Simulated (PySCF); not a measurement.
Ionisation energy of Md⁵⁹⁺ by level of theory

Md⁵⁹⁺ [Kr] 4d6 (5D) → Md⁶⁰⁺ [Kr] 4d5 (6S), as a difference of total energies. Calculation: PySCF 2.14, in an even-tempered Gaussian basis (18 s from 9.2 bohr⁻², ratio 2.5; 14 p from 12 bohr⁻², ratio 2.5; 8 d from 12 bohr⁻², ratio 2.5; 4 f from 53 bohr⁻², ratio 2.7; 3 g from 79 bohr⁻², ratio 2.7); scalar relativity by spin-free X2C-1e. Correlated levels: outer shells: [Ar] 3d10 frozen; virtual orbitals above 40 to 60 times the deepest correlated orbital energy dropped. The calculations carry no spin-orbit coupling.

| method | ionisation energy (eV) |
| --- | --- |
| UHF | 3872.7 |
| B2PLYP | 3875.0 |
| r2SCANh | 3875.4 |
| MP2 (outer shells) | 3873.0 |
| SCS-MP2 (outer shells) | 3873.1 |

Spin-orbit coupling is strong in these open shells (close to jj coupling). The scalar numbers leave it out and a first-order estimate fails, so it can dominate the gap to the real levels.

Breit and QED terms and the two-electron picture change are absent.

For comparison: 3845 ± 7 eV (theoretical estimate listed by NIST; NIST Atomic Spectra Database, ionization energies).
